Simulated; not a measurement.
`S[SiH2]C1=CC1` → `C=CC([SiH3])=S`  (isomerisation)

Gas-phase electronic energies from the program, PBE0-D4/def2-TZVP geometries. CBS: MP2 limit from def2 TZ/QZ plus the TZ coupled-cluster correction, frozen cores. Functionals use def2-TZVPP. B3LYP here is the variant with VWN-RPA as its local correlation; programs differ in this. Each species was taken in one conformer, which may not be the lowest.

`S[SiH2]C1=CC1`:

Z-matrix (Å, degrees):
```
Si
C 1 1.829
S 1 2.138 2 111.0
H 1 1.484 2 109.3 3 -123.1
H 1 1.483 2 110.3 3 115.0
C 2 1.521 1 145.7 3 -58.2
C 2 1.298 1 151.5 3 115.8
H 3 1.344 1 94.4 2 -63.9
H 6 1.089 2 118.9 1 -76.6
H 6 1.090 2 118.9 1 70.3
H 7 1.078 2 147.9 1 3.2
```

`C=CC([SiH3])=S`:

Cartesian coordinates in Å:
```
C 1.530 1.327 0.940
C 0.933 0.322 0.297
C -0.506 0.230 0.060
Si -1.218 -1.262 -0.861
S -1.607 1.334 0.535
H 0.948 2.154 1.333
H 2.604 1.341 1.086
H 1.536 -0.496 -0.088
H -0.131 -2.201 -1.262
H -1.922 -0.782 -2.075
H -2.166 -1.967 0.035
```

```json
{"level": "PBE-D4", "ΔE (kJ/mol)": "-9.2", "difference from CCSD(T)/CBS": "2.4"}
{"level": "B3LYP-D4", "ΔE (kJ/mol)": "-22.0", "difference from CCSD(T)/CBS": "-10.4"}
{"level": "ωB97X-V", "ΔE (kJ/mol)": "6.4", "difference from CCSD(T)/CBS": "18.0"}
{"level": "ωB97M-V", "ΔE (kJ/mol)": "-0.6", "difference from CCSD(T)/CBS": "11.0"}
{"level": "PBE", "ΔE (kJ/mol)": "-6.7", "difference from CCSD(T)/CBS": "4.9"}
{"level": "r2SCAN", "ΔE (kJ/mol)": "-5.3", "difference from CCSD(T)/CBS": "6.3"}
{"level": "PBE0", "ΔE (kJ/mol)": "5.1", "difference from CCSD(T)/CBS": "16.7"}
{"level": "B3LYP", "ΔE (kJ/mol)": "-17.7", "difference from CCSD(T)/CBS": "-6.1"}
{"level": "HF/def2-TZVPP", "ΔE (kJ/mol)": "-6.2", "difference from CCSD(T)/CBS": "5.4"}
{"level": "MP2/def2-TZVPP", "ΔE (kJ/mol)": "-3.1", "difference from CCSD(T)/CBS": "8.5"}
{"level": "SCS-MP2/def2-TZVPP", "ΔE (kJ/mol)": "-7.9", "difference from CCSD(T)/CBS": "3.7"}
{"level": "CCSD(T)/def2-TZVPP", "ΔE (kJ/mol)": "-15.3", "difference from CCSD(T)/CBS": "-3.7"}
{"level": "MP2/def2-QZVPP", "ΔE (kJ/mol)": "-0.8", "difference from CCSD(T)/CBS": "10.8"}
{"level": "SCS-MP2/def2-QZVPP", "ΔE (kJ/mol)": "-5.5", "difference from CCSD(T)/CBS": "6.1"}
{"level": "HF/CBS(def2)", "ΔE (kJ/mol)": "-6.0", "difference from CCSD(T)/CBS": "5.6"}
{"level": "CCSD/CBS(def2)", "ΔE (kJ/mol)": "-3.6", "difference from CCSD(T)/CBS": "8.0"}
{"level": "CCSD(T)/CBS", "ΔE (kJ/mol)": "-11.6", "difference from CCSD(T)/CBS": "0"}
```

Largest T1 diagnostic among the species: 0.017.

The D4 term adds −4.3 kJ/mol with B3LYP and −2.0 kJ/mol with PBE0; it sums over pairs of atoms, weighted by their polarisabilities, and B3LYP, whose exchange is more repulsive, gets the larger term. From PBE to PBE0 (25 % exact exchange), in def2-TZVPP and without D4, ΔE moves by +11.9 kJ/mol.

CCSD(T)/CBS has its own doubt, a few kJ/mol and more with outer-core shells, so smaller differences from it don't rank the levels.

Wall times of runs on species here (11 atoms): PBE-D4/def2-TZVPP single point (2 runs), 1 to 3.1 s each; PBE0-D4/def2-TZVPP single point (2 runs), 1.1 to 3.2 s each; wB97X-V/def2-TZVPP single point (2 runs), 2.6 to 8.5 s each; wB97M-V/def2-TZVPP single point (2 runs), 3.7 to 12 s each; MP2/def2-QZVPP single point (2 runs), 9.5 to 30 s each; CCSD(T)/def2-TZVPP single point (2 runs), 35 s to 2.1 min each. They ran on 4 threads of AMD EPYC 9R45 or Arm Neoverse V1. The hosts were shared with other jobs. The program was a development build.
